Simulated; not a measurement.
C₄H₁₀BF, SMILES `CCB(F)CC`. Total charge 0; spin multiplicity 1.

```xyz
16

C     0.585    2.114   -1.479
C    -0.083    0.762   -1.260
B     0.063    0.133    0.167
F     0.437    0.934    1.171
C    -0.203   -1.377    0.490
C    -0.409   -1.733    1.957
H     1.670    2.044   -1.365
H     0.235    2.850   -0.753
H     0.385    2.509   -2.478
H     0.244    0.032   -2.011
H    -1.167    0.847   -1.432
H    -1.036   -1.736   -0.126
H     0.670   -1.917    0.091
H     0.436   -1.405    2.566
H    -1.301   -1.248    2.361
H    -0.526   -2.810    2.100
```

(1) What are the harmonic wavenumbers in cm⁻¹ at PBE0-D4/def2-TZVP (finite differences of forces, unscaled)? (Best estimate.)

(2) Is this a minimum?

(3) Give the ideal-gas thermochemistry at 298.15 K and 1 bar (rigid rotor, harmonic oscillator; point group C2, symmetry number 2).

(4) And at 400, 500, 600, 800 and 1000 K?

Results:

(1) The calculation gave: 34, 56, 152, 171, 207, 232, 356, 379, 549, 601, 722, 780, 940, 974, 985, 987, 1035, 1082, 1121, 1246, 1267, 1304, 1330, 1380, 1407, 1414, 1426, 1434, 1494, 1495, 1497, 1497, 3003, 3005, 3051, 3052, 3056, 3059, 3118, 3118, 3127, 3127.

(2) Yes, all 42 modes are real.

(3) Zero-point energy 360.5 kJ/mol; H(298) − E = 385.1 kJ/mol; entropy 371.7 J/(mol·K), of which translation 164.7, rotation 107.6, vibration 99.4; G(298) − E = 274.2 kJ/mol. Modes under 100 cm⁻¹ are hindered rotations or soft bends, so the harmonic entropy is rough.

(4) 
```tsv
T (K)	H − E (kJ/mol)	S (J/mol/K)	G − E (kJ/mol)
400	399.5	413.0	234.3
500	416.6	451.2	191.0
600	436.4	487.2	144.1
800	482.5	553.1	39.9
1000	535.1	611.8	-76.7
```

Wall times of runs on this molecule (16 atoms): PBE0-D4/def2-TZVP relaxation, 2.6 min; PBE0-D4/def2-TZVP vibrational analysis, 3.4 min. They ran on 4 threads of Intel Xeon 6975P-C. The hosts were shared, and the program was a development build.
